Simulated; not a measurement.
Exchange energies: the exact (Fock) value of the Kohn-Sham orbitals and density-functional approximations, as 100 (|E| - |E exact|)/|E exact|, negative where the magnitude is too small. Species: Rh4+ [Kr] 4d5; B3+ [He]. All-electron calculation, non-relativistic Kohn-Sham, exchange-only B88, spin-polarised, spherical densities, point nucleus. Program: a radial shooting solver on a logarithmic mesh with Libxc functionals. Every spin shell is full or empty, so the densities are truly spherical. Functionals are evaluated on that one density, not self-consistently.

| functional | Rh4+ | B3+ |
|---|---|---|
| exact (hartree) | -132.591 | -2.89174 |
| LDA | -5.15 | -14.05 |
| PBE | -0.48 | -1.70 |
| PBEsol | -2.41 | -6.04 |
| revPBE | -0.32 | -0.24 |
| AM05 | -4.76 | -10.84 |
| B86b | -0.04 | -0.74 |
| EV93 | -0.24 | +4.20 |
| APBE | +0.29 | -0.13 |
| TPSS | -0.27 | +0.18 |
| revTPSS | -0.93 | +0.16 |
| r2SCAN | -0.10 | +0.20 |
| MS2 | -0.57 | +0.27 |

Time and hardware: of two timed runs behind this, the shorter took 0.1 s of wall time and the longer 0.27 s, on one thread (processor not recorded).
